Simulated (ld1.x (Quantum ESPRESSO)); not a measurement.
**Pseudopotential generation for U (Z = 92): PAW, PBEsol, fully relativistic.**

ld1.x (Quantum ESPRESSO) 7.5 input, shortened:

```
&input
   title='U', zed=92., rel=2, dft='PBESOL', iswitch=3,
   config='[Rn] 5f3 6d1 7s2 7p0', rel_dist='average'
 /
 &inputp
   pseudotype=3, lpaw=.true., tm=.true., lloc=-1, rcloc=3.20,
   nlcc=.false.,
   which_augfun='BESSEL', rmatch_augfun=1.35
 /
8
6S  1  0   2.00   0.00  1.85  2.10  0.0
7S  2  0   2.00   0.00  1.85  2.10  0.0
6P  2  1   6.00   0.00  2.65  3.60  0.0
7P  3  1   0.00   0.00  2.65  3.60  0.0
6D  3  2   1.00   0.00  3.00  3.50  0.0
6D  3  2   0.00   0.30  3.00  3.50  0.0
5F  4  3   3.00   0.00  1.55  2.00  0.0
5F  4  3   0.00   2.35  1.55  2.00  0.0
 &test
   configts(1)='5f3 6s2 6p6 6d1 7s2 7p0'
 /
```

Open shells are filled in proportion to 2j + 1 (rel_dist='average').

All-electron outer shells of the reference configuration (PBEsol, scalar-relativistic, ld1.x):

```
shell  level (eV)  outermost node (bohr)  outermost maximum (bohr)
   5p     -207.13                   0.41                      0.71
   5d      -98.94                   0.43                      0.80
   6s      -47.92                   0.78                      1.35
   6p      -23.26                   0.89                      1.61
   7s       -4.27                   1.75                      3.46
   5f       -3.36                   0.44                      1.07
   6d       -2.35                   1.07                      2.41
   7p       -1.13                   2.22                      4.91
```

What the tests gave:

```
Configuration tests : test run stopped at test 2 of 7 (negative rho)
```

The ghost test of this file was not conclusive.

Generation and tests took about 4.8 s on one core of a shared server CPU.
